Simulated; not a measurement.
Results of a calculation; reference values are marked as such.
Ts, configuration [Rn] 5f14 6d10 7s2 7p5 (a chosen configuration; the ground configuration is not known). Level of theory: non-relativistic Kohn-Sham, BLYP, spin-polarised, spherical densities, point nucleus; open shells are filled with parallel spins first (spin-orbit coupling, left out, can overturn this in heavy ions); relativity is left out, which matters for an element this heavy (a radial shooting solver on a logarithmic mesh with Libxc functionals).

Local quantities along the radius. ELF = 1/(1 + alpha^2) is the electron localisation function; alpha = (tau - tau_W)/tau_unif compares the Pauli kinetic energy density with that of the uniform gas (summed over spins); s = |grad rho|/(2 (3 pi^2)^(1/3) rho^(4/3)) is the reduced gradient; 4 pi r^2 rho is in e/bohr; r v_xc is r times the local exchange-correlation potential of spin up (hartree bohr).

r (bohr)	ELF	alpha	s	4 pi r^2 rho	r v_xc
0.0008151	0.999	0.02737	0.3829	8.039	-0.1180
0.0009565	0.999	0.02862	0.3871	10.71	-0.1308
0.001114	0.999	0.03007	0.3918	13.99	-0.1446
0.001307	0.999	0.03195	0.3976	18.42	-0.1612
0.001533	0.999	0.03433	0.4045	24.05	-0.1799
0.0018	0.999	0.03734	0.4127	31.13	-0.2010
0.002112	0.998	0.04122	0.4225	39.86	-0.2246
0.002478	0.998	0.04629	0.4342	50.39	-0.2507
0.002908	0.997	0.05305	0.4481	62.78	-0.2792
0.003413	0.996	0.06226	0.4648	76.89	-0.3100
0.004005	0.994	0.07509	0.4846	92.32	-0.3425
0.0047	0.991	0.09349	0.5082	108.3	-0.3763
0.005471	0.986	0.1190	0.5344	123.0	-0.4086
0.006421	0.975	0.1595	0.5660	136.7	-0.4417
0.007535	0.953	0.2230	0.6009	147.0	-0.4726
0.008842	0.905	0.3245	0.6360	152.6	-0.4999
0.01038	0.808	0.4867	0.6638	153.4	-0.5226
0.01218	0.651	0.7325	0.6693	150.2	-0.5407
0.01429	0.475	1.050	0.6310	146.0	-0.5560
0.01677	0.362	1.328	0.5349	144.9	-0.5734
0.01968	0.345	1.379	0.4043	151.2	-0.6050
0.02309	0.420	1.174	0.2991	166.9	-0.6661
0.0271	0.553	0.8996	0.2605	189.8	-0.7503
0.03155	0.658	0.7207	0.2798	211.7	-0.8289
0.03702	0.696	0.6606	0.3319	226.0	-0.8935
0.04345	0.646	0.7398	0.3862	225.9	-0.9333
0.05099	0.522	0.9577	0.4046	214.5	-0.9524
0.05983	0.412	1.195	0.3505	204.2	-0.9709
0.07021	0.419	1.178	0.2550	207.5	-1.029
0.0824	0.535	0.9318	0.2158	223.4	-1.139
0.09669	0.638	0.7533	0.2603	234.5	-1.238
0.1135	0.619	0.7853	0.3388	223.2	-1.276
0.1332	0.471	1.060	0.3683	195.0	-1.261
0.155	0.375	1.291	0.2811	176.8	-1.260
0.1819	0.475	1.050	0.1844	181.4	-1.372
0.2135	0.654	0.7274	0.2312	189.1	-1.509
0.2505	0.695	0.6628	0.3771	167.3	-1.524
0.294	0.502	0.9966	0.5236	119.2	-1.403
0.345	0.256	1.707	0.4150	83.51	-1.258
0.4049	0.390	1.250	0.1521	81.12	-1.356
0.4751	0.673	0.6978	0.1985	89.52	-1.563
0.5575	0.699	0.6555	0.3683	80.63	-1.578
0.6543	0.522	0.9560	0.5188	57.19	-1.456
0.7678	0.336	1.406	0.5041	38.16	-1.322
0.8939	0.403	1.216	0.3717	30.36	-1.309
1.049	0.623	0.7775	0.3837	26.29	-1.361
1.231	0.675	0.6939	0.5300	20.41	-1.321
1.445	0.529	0.9439	0.7007	13.42	-1.204
1.695	0.327	1.435	0.7690	8.213	-1.085
1.989	0.301	1.524	0.6667	5.541	-1.025
2.334	0.496	1.007	0.6031	4.279	-1.032
2.74	0.715	0.6320	0.7096	3.295	-1.017
3.215	0.775	0.5384	0.9490	2.249	-0.9452
3.773	0.713	0.6345	1.321	1.300	-0.8331
4.392	0.549	0.9070	1.865	0.6548	-0.7139
5.154	0.300	1.528	2.807	0.2646	-0.5947
6.048	0.103	2.944	4.506	0.08684	-0.4736
7.098	0.023	6.566	7.790	0.02248	-0.3457
8.329	0.003	17.30	14.62	0.004466	-0.2574
9.775	0.000	55.41	30.32	0.0006575	-0.1935

On this mesh the ELF has minima near r = 0.020, 0.060, 0.16, 0.34, 0.77, 2.0 bohr, which separate the shells, and maxima near 0.037 (0.70), 0.097 (0.64), 0.25 (0.69), 0.56 (0.70), 1.2 (0.67), 3.2 (0.78).

Run time: the run behind this took 0.31 s on one thread (processor not recorded).
